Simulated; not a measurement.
The gradient vanishes at this geometry of H3OSi2 (charge +1) (point group Cs).

```xyz
6

Si     1.2052     0.1189    -0.3846
O      1.6732     1.0858     0.7176
Si    -1.0757    -0.2012     0.2136
H      1.8340    -0.5403    -1.5648
H     -1.4786     0.5590     1.4283
H     -2.1582    -1.0223    -0.4101
```
Charge +1, spin multiplicity 1.

Question: Is this stationary point a minimum or a saddle point for PBE/def2-TZVP, restricted? Give the evidence from the Hessian.

Answer: First-order saddle, 235i cm⁻¹. Vibrational wavenumbers (cm⁻¹): 235i, 128, 381, 439, 470, 535 (the lowest ones). The lowest imaginary mode moves mainly H6, H5. Stepping along it and relaxing lowers the energy by 39.2 kcal/mol: it rearranges (formed O2–Si3), SMILES [O+]1=[SiH][SiH2]1, and the point group is then Cs (minimum).
